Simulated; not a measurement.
A structure relaxed at PBE-D4/def2-SVP, charge 0, singlet:

```xyz
47

C     1.193    5.925    1.000
C     0.965    4.737    0.799
C     0.701    3.353    0.565
C     0.612    2.506    1.696
C     0.792    2.945    3.060
C     0.639    1.839    3.857
C     0.366    0.725    2.978
N     0.360    1.148    1.664
C     0.152   -0.605    3.415
C     0.190   -0.849    4.822
C     0.224   -1.059    6.030
C    -0.079   -1.714    2.566
C    -0.258   -3.071    3.027
C    -0.449   -3.848    1.913
C    -0.387   -2.964    0.772
N    -0.154   -1.668    1.188
C    -0.530   -3.383   -0.573
C    -0.773   -4.771   -0.808
C    -0.981   -5.962   -1.009
C    -0.432   -2.537   -1.705
C    -0.540   -2.988   -3.073
C    -0.384   -1.883   -3.869
C    -0.182   -0.757   -2.987
N    -0.207   -1.175   -1.672
C     0.025    0.574   -3.424
C     0.012    0.814   -4.832
C     0.002    1.020   -6.041
C     0.262    1.682   -2.575
C     0.509    3.027   -3.039
C     0.698    3.804   -1.925
C     0.566    2.933   -0.781
N     0.307    1.641   -1.196
H     1.392    6.973    1.177
H     1.015    3.975    3.356
H     0.710    1.765    4.947
H     0.253   -1.244    7.095
H    -0.229   -3.378    4.078
H    -0.611   -4.928    1.851
H    -1.166   -7.013   -1.187
H    -0.706   -4.029   -3.371
H    -0.395   -1.820   -4.962
H    -0.008    1.202   -7.107
H     0.540    3.324   -4.093
H     0.917    4.875   -1.866
Ru   -0.095    0.017    0.005
C    -1.840    0.320    0.090
O    -2.994    0.521    0.146
```

Question: Give its formula, name or SMILES and point group.

Answer: RuCO tetraethynylporphyrin (C₂₉H₁₂N₄ORu). Point group C4v (tolerance 0.1 Å).

Question: Summarise the bond lengths by kind (pairs closer than 1.2 times the sum of covalent radii, bridged metal pairs left out).

Answer: 28 × C–C 1.23 to 1.44 Å; 8 × C–N 1.38 Å; 4 × N–Ru 2.06 Å; 1 × C–Ru 1.77 Å; 1 × C–O 1.17 Å; 12 × C–H 1.08 to 1.09 Å. The metal has 5 neighbours: N 2.06 Å, N 2.06 Å, N 2.06 Å, N 2.06 Å, C 1.77 Å.

In the def2 sets Ru takes a core potential; there is no spin–orbit coupling. Single mean-field runs in def2-SVP are fitted with def2-universal-jkfit. The restricted singlet is unstable towards broken spin symmetry in Hartree–Fock (as tested in another run); at PBE-D4/def2-SVP this wasn't settled.

Run time: the PBE-D4/def2-SVP relaxation behind this (47 atoms in its input) took 58 s (wall time) on one NVIDIA H100 GPU, with 2 threads of AMD EPYC 7R13. Command: `dft run in.yaml --threads 2 --pin off --events-out ev --progress --plain --max-ram 32768MiB --backend cuda --devices 0, --max-vram 18GiB`. The host and GPU were shared, and the program was a development build.
